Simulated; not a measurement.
```yaml
crystal:
  periodic: [false, false, false]
  atoms:
    - {symbol: Si, position_ang: [1.026978, 0.001407, 0.484526]}
    - {symbol: Cl, position_ang: [1.410558, -0.099132, 2.552783]}
    - {symbol: Cl, position_ang: [2.879582, 0.106293, -0.509894]}
    - {symbol: Si, position_ang: [-0.014874, 2.068750, 0.122779]}
    - {symbol: C, position_ang: [1.130725, 3.369442, 0.851761]}
    - {symbol: C, position_ang: [-0.222282, 2.302277, -1.734510]}
    - {symbol: C, position_ang: [-1.678390, 2.048344, 1.006737]}
    - {symbol: H, position_ang: [0.715686, 4.383203, 0.731697]}
    - {symbol: H, position_ang: [2.113344, 3.334283, 0.356171]}
    - {symbol: H, position_ang: [1.287275, 3.181671, 1.925318]}
    - {symbol: H, position_ang: [0.750657, 2.210233, -2.242237]}
    - {symbol: H, position_ang: [-0.901651, 1.548122, -2.162404]}
    - {symbol: H, position_ang: [-0.634880, 3.298374, -1.963036]}
    - {symbol: H, position_ang: [-2.354902, 1.295189, 0.572704]}
    - {symbol: H, position_ang: [-1.544068, 1.810980, 2.073826]}
    - {symbol: H, position_ang: [-2.175341, 3.029687, 0.935178]}
    - {symbol: Si, position_ang: [0.090646, -2.068043, -0.090524]}
    - {symbol: C, position_ang: [-0.202609, -2.087310, -1.950899]}
    - {symbol: C, position_ang: [1.349314, -3.369199, 0.416741]}
    - {symbol: C, position_ang: [-1.520046, -2.265257, 0.865871]}
    - {symbol: H, position_ang: [-0.569154, -3.072495, -2.282317]}
    - {symbol: H, position_ang: [0.733676, -1.872305, -2.489268]}
    - {symbol: H, position_ang: [-0.947299, -1.332226, -2.248383]}
    - {symbol: H, position_ang: [2.301547, -3.207105, -0.111714]}
    - {symbol: H, position_ang: [1.548386, -3.307364, 1.497840]}
    - {symbol: H, position_ang: [0.990949, -4.385331, 0.185482]}
    - {symbol: H, position_ang: [-1.340618, -2.149165, 1.946352]}
    - {symbol: H, position_ang: [-2.263580, -1.511491, 0.562021]}
    - {symbol: H, position_ang: [-1.959629, -3.261823, 0.697409]}
basis:
  gaussian: {orbitals: def2-TZVP}
magnetization: {spin_polarized: true, initial_magnetization: 2}
hamiltonian: {xc: pbe0, dispersion: d4}
scf: {omitted_lower_state_checks: [starts]}
output: {orbitals: {seedname: orbitals}}
```

```sh
$ dft run in.yaml --threads 4 --pin off --events-out ev --progress --plain --max-ram 6963MiB
```

Problem. Does this run fit into the memory that it is given?

Solution. No. It has 479 basis functions, and the program plans for 8 GiB where 7 GiB are given.

Run time: the PBE0-D4/def2-TZVP single point behind this (29 atoms in its input) lasted 12 s of wall time on 4 threads of Arm Neoverse V1. The host was shared, so the time is rough. The program was a development build.
